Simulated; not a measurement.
Consider the cleavage of the Si–Si bond: `C=C[SiH2][SiH2]S` + NH₃ → `N[SiH2]S` + `C=C[SiH3]`.

Program: an electronic-structure code. Geometries: PBE0-D4/def2-TZVP. ΔE: electronic, gas phase. CCSD(T)/CBS is the MP2 limit (def2-TZVPP, def2-QZVPP) plus CCSD(T) − MP2 in def2-TZVPP, frozen cores. This one scheme is used for every species. Functionals use def2-TZVPP. One conformer a species, not always the lowest.

`C=C[SiH2][SiH2]S`:

Z-matrix (Å, degrees):
```
Si
C 1 1.863
Si 1 2.342 2 107.0
H 1 1.488 2 109.3 3 117.8
H 1 1.490 2 110.8 3 -121.2
C 2 1.331 1 123.4 3 -101.0
H 2 1.089 1 118.4 3 76.0
S 3 2.145 1 107.1 2 52.6
H 3 1.486 1 113.3 2 168.5
H 3 1.490 1 111.1 2 -69.7
H 6 1.086 2 121.8 1 -3.1
H 6 1.087 2 122.1 1 177.5
H 8 1.346 3 93.9 1 -40.3
```

NH₃:

Cartesian coordinates in Å:
```
N -0.239 0.065 0.134
H -0.212 0.460 -0.798
H 0.575 0.411 0.627
H -0.124 -0.936 0.037
```

`N[SiH2]S`:

Z-matrix (Å, degrees):
```
Si
S 1 2.151
N 1 1.706 2 111.5
H 1 1.484 2 111.6 3 -117.8
H 1 1.485 2 105.8 3 122.4
H 2 1.343 1 94.3 3 -148.1
H 3 1.006 1 122.1 2 53.2
H 3 1.006 1 120.4 2 -98.6
```

`C=C[SiH3]`:

Z-matrix (Å, degrees):
```
Si
C 1 1.859
H 1 1.488 2 110.8
H 1 1.487 2 109.0 3 -120.3
H 1 1.488 2 110.8 3 119.3
C 2 1.330 1 123.1 3 120.2
H 2 1.089 1 118.8 3 -59.8
H 6 1.087 2 122.2 1 -180.0
H 6 1.087 2 121.7 1 0.0
```

CCSD(T)/CBS gives -11.3 kcal/mol.

(1) Another level gave -13.4 kcal/mol. Which?
A. PBE0/def2-TZVPP
B. B2PLYP/def2-TZVPP
C. r2SCAN/def2-TZVPP
D. PBE0-D4/def2-TZVPP

Largest T1 diagnostic among the species: 0.012.

Answers

(1) B. B2PLYP -13.4, r2SCAN -10.9, PBE0 -9.8, PBE0-D4 -8.2 kcal/mol.

In def2-TZVPP, CCSD(T) changes the Hartree–Fock value by +6.7 kcal/mol (the triples alone add +1.1 kcal/mol) and MP2 changes it by +5.8 kcal/mol. The D4 term adds +2.4 kcal/mol with B3LYP and +1.5 kcal/mol with PBE0; it sums over pairs of atoms, weighted by their polarisabilities, and B3LYP, whose exchange is more repulsive, gets the larger term. From PBE to PBE0 (25 % exact exchange), in def2-TZVPP and without D4, ΔE moves by −1.4 kcal/mol.

B3LYP here is the variant with VWN-RPA as its local correlation; programs differ in this.

CCSD(T)/CBS has its own doubt, a few kJ/mol and more with outer-core shells, so smaller differences from it don't rank the levels.

Wall-clock times of runs on species here (4 to 13 atoms): PBE0-D4/def2-TZVPP single point (4 runs), 0.46 to 5.5 s each on 2 to 4 threads; CCSD(T)/def2-QZVPP single point, 10 s on 2 threads; MP2/def2-QZVPP single point (3 runs), 12 to 53 s each on 2 to 4 threads; CCSD(T)/def2-TZVPP single point (4 runs), 1.6 s to 5 min each on 2 to 4 threads; PBE0-D4/def2-TZVP relaxation (4 runs), 2.4 to 65 s each on 2 to 4 threads; PBE0-D4/def2-TZVP vibrational analysis (3 runs), 7.5 to 75 s each on 2 threads. They ran on AMD EPYC 7R13 or Arm Neoverse V1 (where recorded). Some hosts were shared with other jobs. The program was a development build.
